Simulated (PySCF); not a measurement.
# Electric field gradients and quadrupole coupling constants

BMe2(dmp), C7H18BN.
Structure used (PBE0-D3(BJ)/def2-SVP), in Å, numbered top down from 1:
```
atom  x, y, z in Å
B1     0.577    0.593    0.387
C2     0.234    0.787    1.963
H3    -0.841    0.859    2.211
H4     0.672    1.751    2.274
H5     0.678    0.023    2.625
C6     2.161    0.369    0.152
H7     2.473    0.310   -0.905
H8     2.570   -0.515    0.675
H9     2.692    1.238    0.577
C10   -0.148    1.726   -0.556
C11   -1.474    1.129   -1.072
C12   -1.650   -0.214   -0.375
N13   -0.294   -0.780   -0.179
C14   -0.307   -1.901    0.762
C15    0.253   -1.235   -1.464
H16   -0.336    2.639    0.031
H17    0.482    2.041   -1.405
H18   -1.459    0.985   -2.164
H19   -2.352    1.761   -0.869
H20   -2.078   -0.076    0.627
H21   -2.287   -0.932   -0.921
H22    0.726   -2.212    0.966
H23   -0.868   -2.754    0.344
H24   -0.771   -1.588    1.703
H25    0.379   -0.382   -2.141
H26   -0.421   -1.975   -1.926
H27    1.236   -1.692   -1.300
```

Field gradients from the PBE0/pcSseg-1 density (PySCF, non-relativistic), principal values in atomic units, ordered |Vxx| ≤ |Vyy| ≤ |Vzz|:

| atom | Vxx | Vyy | Vzz |
| --- | --- | --- | --- |
| B1 | -0.1365 | -0.1483 | 0.2848 |
| N13 | 0.2969 | 0.3504 | -0.6472 |

Question: Find the asymmetry η = (Vxx − Vyy)/Vzz and the couplings χ = eQV/h (234.96 MHz × Q in barn × V in au), with Q(11B) = 0.04059 b, Q(14N) = 0.02044 b.

Answer: 
```tsv
atom	environment	nucleus	η	χzz (MHz)	χxx (MHz)	χyy (MHz)
B1	boron bonded to 3 C and N	11B	0.04	2.717	-1.302	-1.414
N13	nitrogen bonded to B and 3 C	14N	0.08	-3.108	1.426	1.683
```

The gradient is axial or nearly so (η below 0.05) at B1. The tensor is traceless: Vxx + Vyy + Vzz = 0.

Question: What is Vzz at N13 in SI units (1 au = 9.71736 × 10²¹ V/m²)?

Answer: -0.6472 au = -6.289 × 10²¹ V/m².

Question: And the gradient at the other heavy atoms, for which no coupling is worked out here?

Answer: 
```json
{"atom": "C2", "environment": "carbon bonded to B and 3 H", "Vzz (au)": "-0.171", "η": "0.16"}
{"atom": "C6", "environment": "carbon bonded to B and 3 H", "Vzz (au)": "-0.173", "η": "0.13"}
{"atom": "C10", "environment": "carbon bonded to B, C and 2 H", "Vzz (au)": "-0.209", "η": "0.73"}
{"atom": "C11", "environment": "carbon bonded to 2 C and 2 H", "Vzz (au)": "0.088", "η": "0.11"}
{"atom": "C12", "environment": "carbon bonded to C, N and 2 H", "Vzz (au)": "0.325", "η": "0.14"}
{"atom": "C14", "environment": "carbon bonded to N and 3 H", "Vzz (au)": "0.291", "η": "0.15"}
{"atom": "C15", "environment": "carbon bonded to N and 3 H", "Vzz (au)": "0.297", "η": "0.12"}
```

Were the hydrogens deuterons (Q(2H) = 0.00286 b), χzz would run from 188 kHz (H21) to 200 kHz (H7, H9, H4, H16 and 1 more).

Geometry: PBE0-D3(BJ)/def2-SVP, one conformer, isolated molecule. With a basis this small, the couplings can be 20 % off.

The run behind these numbers computed NMR shieldings as well. Hardware: an Arm Neoverse V1 with one thread, shared host with 32 logical CPUs at a one-minute load of 21. Cost: 87 s of wall time (grids of density and orbitals included), 1.2 GiB resident at most.
